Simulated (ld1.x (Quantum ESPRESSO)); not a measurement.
## Pseudopotential generation for Ta (Z = 73): PAW, PBEsol, scalar-relativistic.

Input for ld1.x (Quantum ESPRESSO) 7.5:

```
&input
   title='Ta', zed=73., rel=1, dft='PBESOL', iswitch=3,
   config='[Xe] 4f14 5d3 6s2 6p0',
   nld=3, rlderiv=4.60, eminld=-2.0, emaxld=5.0, deld=0.02
 /
 &inputp
   pseudotype=3, lpaw=.true., tm=.true., lloc=-1, rcloc=2.35,
   nlcc=.true., new_core_ps=.true.,
   which_augfun='PSQ', rmatch_augfun_nc=.true.,
   file_pseudopw='Ta.UPF', file_wfcaegen='ae.wfc', file_wfcncgen='nc.wfc', file_beta='beta', file_chi='chi', file_wfcusgen='us.wfc'
 /
6
6S  1  0   2.00   0.00  2.00  2.45  0.0
6S  1  0   0.00   0.45  2.00  2.45  0.0
6P  2  1   0.00   0.00  4.00  4.25  0.0
6P  2  1   0.00   3.20  4.00  4.25  0.0
5D  3  2   3.00   0.00  1.70  2.30  0.0
5D  3  2   0.00   1.10  1.70  2.30  0.0
 &test
   configts(1)='5d3 6s2 6p0'
 /
```

Command:

```bash
ld1.x < Ta.in > Ta.out
```

Output (shortened: banner, matrices, multipoles, cross overlaps and the repeated all-electron block are left out):

```
[... start of the log left out ...]

       r > 1.75 : true rho core
      Core charge pseudized with two Bessel functions
      Integrated core pseudo-charge :  13.83
      Wfc-us  6S rcutus= 2.422  Estimated cut-off energy=    20.62 Ry
      Wfc-us  6S rcutus= 2.422  Estimated cut-off energy=     8.21 Ry
      Wfc-us  6P rcutus= 4.198  Estimated cut-off energy=     4.32 Ry
      Wfc-us  6P rcutus= 4.198  Estimated cut-off energy=     5.97 Ry
      Wfc-us  5D rcutus= 2.304  Estimated cut-off energy=    21.58 Ry
      Wfc-us  5D rcutus= 2.304  Estimated cut-off energy=    32.71 Ry

     Required augmentation: PSQ   radius:    4.250000

     Q pseudized with Bessel functions
     Expected ecutrho=     170.4636 due to l1=  2   l2=  2

     Estimated PAW energy = -626.129745 Ryd

     ------------------- End of pseudopotential generation -------------------

     Computing logarithmic derivative in   4.61038

       Warning: n=1, l=0 expected 0 nodes, found 1
       Setting wfc to zero for this iteration
       (This warning will only be printed once per wavefunction)

       Zero norm: self consistency problem; state:  2 (l=  0, j=0.0)

 %%%%%%%%%%%%%%%%%%%%%%%%%%%%%%%%%%%%%%%%%%%%%%%%%%%%%%%%%%%%%%%%%%%%%%%%%%%%%%
     Error in routine new_paw_hamiltonian (1):
     negative rho
 %%%%%%%%%%%%%%%%%%%%%%%%%%%%%%%%%%%%%%%%%%%%%%%%%%%%%%%%%%%%%%%%%%%%%%%%%%%%%%

     stopping ...
```

The run stopped because the pseudo-density turned negative during the self-consistent test, most likely because a state had been found with a wrong node count and its wave set to zero before.

The run took about 0.56 s on one core of a shared server CPU.
